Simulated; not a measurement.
Reactions of `FC1C(F)C1(F)F`.

Calculated with an electronic-structure code (gas phase, PBE0-D4/def2-TZVP geometries, no zero-point term in ΔE). CCSD(T)/CBS is the MP2 limit (def2-TZVPP, def2-QZVPP) plus CCSD(T) − MP2 in def2-TZVPP, frozen cores. This one scheme is used for every species, atoms too. Double bonds are as drawn, so ΔE can hold a change between cis and trans. No spin–orbit coupling; open shells (•) take unrestricted orbitals. Spin–orbit coupling would lower the free atoms: a little for C, F. One conformer a species, not always the lowest.

```json
{"reaction": "`F[C@H]1[C@H](F)C1(F)F` → `F/C=C/C(F)(F)F`", "MP2/CBS(def2) (kJ/mol)": "-154", "CCSD(T)/def2-SVP (kJ/mol)": "-157"}
{"reaction": "`F[C@H]1[C@H](F)C1(F)F` → `F/C=C(\\F)C(F)F`", "MP2/CBS(def2) (kJ/mol)": "-74", "CCSD(T)/def2-SVP (kJ/mol)": "-68"}
{"reaction": "`F[C@H]1[C@H](F)C1(F)F` → `C=C(F)C(F)(F)F`", "MP2/CBS(def2) (kJ/mol)": "-145", "CCSD(T)/def2-SVP (kJ/mol)": "-150"}
{"reaction": "`F[C@H]1[C@H](F)C1(F)F` → `FC1(F)CC1(F)F`", "MP2/CBS(def2) (kJ/mol)": "-41", "CCSD(T)/def2-SVP (kJ/mol)": "-43"}
{"reaction": "`F[C@H]1[C@H](F)C1(F)F` + H₂ → `F[C@H]1[C@H](F)[C@H]1F` + H–F", "MP2/CBS(def2) (kJ/mol)": "-104", "CCSD(T)/def2-SVP (kJ/mol)": "-73"}
{"reaction": "`F[C@H]1[C@H](F)C1(F)F` → 3 C• + 4 F• + 2 H•", "MP2/CBS(def2) (kJ/mol)": "3814", "CCSD(T)/def2-SVP (kJ/mol)": "3485"}
{"reaction": "`F[C@H]1[C@H](F)C1(F)F` → `FC(F)=CC(F)F`", "MP2/CBS(def2) (kJ/mol)": "-119", "CCSD(T)/def2-SVP (kJ/mol)": "-113"}
{"reaction": "`F[C@H]1[C@H](F)C1(F)F` + H₂ → `FC1CC1(F)F` + H–F", "MP2/CBS(def2) (kJ/mol)": "-144", "CCSD(T)/def2-SVP (kJ/mol)": "-116"}
```

Give the CCSD(T)/CBS values in the same order. (An estimate is asked.)

The calculation gave: -155, -78, -148, -39, -98, 3651, -119, -137 kJ/mol.

Largest T1 diagnostic: 0.012, for `F/C=C(\F)C(F)F`.

Wall-clock times of runs on species here (2 to 9 atoms): CCSD(T)/def2-QZVPP single point (2 runs), 0.15 to 0.75 s each on 2 threads; CCSD(T)/def2-TZVPP single point (10 runs), 0.1 s to 5.4 min each on 2 to 4 threads, plus one NVIDIA H100 GPU for one of the runs. They ran on Arm Neoverse V1 or Arm Neoverse V2 (where recorded). Some hosts and some GPUs were shared with other jobs. The program was a development build.
